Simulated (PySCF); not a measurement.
C$_{3}$H$_{9}$OSi, charge -1, singlet, geometry from GFN2-xTB (a state made from the parent by changing its charge) (in this run its highest filled SCF level lies above zero, so its values depend strongly on the basis, on diffuse functions most of all); SCAN/3-21G (PySCF).

This input is right and runs as meant.

Here is a job for PySCF.
```python
from pyscf import gto, scf, dft

mol = gto.M(
    atom='''
C    -0.59511125    1.47704196   -0.91929580
Si    0.04681583    0.06294566    0.22966440
C     1.54044299   -0.63845232   -0.77480910
C    -1.29351204   -1.30673132   -0.01396323
O     0.34393828    0.46243812    1.68725803
H    -0.79483225    1.16009724   -1.94158935
H    -1.51677633    1.89790222   -0.52136093
H     0.13130142    2.28653779   -0.96382848
H     1.93975327   -1.52615906   -0.28750007
H     1.29532093   -0.91042244   -1.80017438
H     2.34590608    0.09273565   -0.81399341
H    -1.47838531   -1.56449408   -1.05550380
H    -2.24102937   -0.98891617    0.41748374
H    -0.99910443   -2.21917530    0.50150953
''',
    basis='3-21g',
    charge=-1,
    verbose=4,
)

mf = dft.RKS(mol)
mf.xc = 'scan'
mf.kernel()
```

It converges to -481.84563 Eh.

Edit:
```diff
-H    -1.51677633    1.89790222   -0.52136093
+Hh    -1.51677633    1.89790222   -0.52136093
```

Q: What does the program do after this edit?

A: The element symbol of atom 7 was typed as Hh. The program stops before any SCF cycle: `RuntimeError: Unsupported atom symbol HH`.

Edit:
```diff
     charge=-1,
+    max_memory=4,
 )
```

Q: What happens when this is run?

A: max_memory was typed in GB, but PySCF reads MB. The program accepts it and gives the same energy as the correct input, -481.84563 Eh, so here the slip does no harm.

Edit:
```diff
 mf = dft.RKS(mol)
-mf.xc = 'scan'
+mf.XC = 'scan'
 mf.kernel()
```

Q: What happens when this is run?

A: The functional was set on a name that is no attribute, so the default LDA ran. The run ends without an error, but with the wrong result: -479.08521 Eh against -481.84563 Eh for the correct input (2.76 Eh). Signs: functional in use LDA,VWN in place of scan.

Edit:
```diff
     charge=-1,
+    unit='Bohr',
 )
```

Q: What does the program do after this edit?

A: unit='Bohr' was typed over coordinates in ångström. The run ends without an error, but with the wrong result: -469.79379 Eh against -481.84563 Eh for the correct input (12.05 Eh). Signs: nuclear repulsion 451.88 Eh in place of 239.13 Eh.
